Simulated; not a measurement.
`N#CBF` + `FCS` → `FBSCF` + `C#N` at 700 K and 1 bar (ligand exchange at a B–C bond).

Isolated molecules relaxed with PBE0-D4/def2-TZVP; ΔE leaves out vibrations. CBS: MP2 limit from def2 TZ/QZ plus the TZ coupled-cluster correction, frozen cores. This one scheme is used for every species. One conformer a species, not always the lowest.

```csv
species,CCSD(T)/CBS energy (Eh),H − E (kJ/mol),S (J/(mol·K))
`N#CBF`,-217.97421,104.2,336.4
`FCS`,-537.40796,146.7,333.7
`FBSCF`,-662.07604,188.3,417.9
`C#N`,-93.32098,68.7,235.2
```

H − E and S are ideal-gas, rigid-rotor, harmonic terms from PBE0-D4/def2-TZVP, for one conformer and one mirror image of each species. 1 Eh = 2625.50 kJ/mol, R = 8.31446 J/(mol·K).

Q: By hand: ΔE, ΔH, ΔS and ΔG.

A: ΔE = (-662.07604) + (-93.32098) − (-217.97421) − (-537.40796) = -0.01485 Eh = -39.0 kJ/mol. Δ(H − E) = 188.3 + 68.7 − 104.2 − 146.7 = 6.1, so ΔH = -32.9 kJ/mol. ΔS = 417.9 + 235.2 − 336.4 − 333.7 = -17.0 J/(mol·K). ΔG = -32.9 − 700 × (-17.0)/1000 = -21.0 kJ/mol.

Q: By hand: the equilibrium constant, and the temperature at which ΔG would vanish if ΔH and ΔS stayed fixed.

A: log₁₀ K = −ΔG/(RT ln 10) = 1.6. ΔG = 0 at ΔH/ΔS = 1935 K, though so small a ΔS makes that figure unsure.

TΔS isn't small against ΔH here. A doubt of 5 kJ/mol in ΔE shifts log₁₀ K by 0.4 here. Other conformers and mirror images would add mixing entropy, several J/(mol·K) or more a flexible species. Modes under 60 cm⁻¹, often nearly free rotors, make the harmonic entropy too high. These are equilibria of isolated gas molecules and say nothing of rates. Largest T1 diagnostic: 0.015 (customary marks: 0.02 for closed shells, 0.045 for open ones).

Wall-clock times of runs on species here (3 to 8 atoms): PBE0-D4/def2-TZVP relaxation (4 runs), 1.3 to 39 s each; PBE0-D4/def2-TZVP vibrational analysis (4 runs), 3.6 s to 2.3 min each. They ran on 2 threads of Arm Neoverse V1 (where recorded). Some hosts were shared with other jobs. The program was a development build.
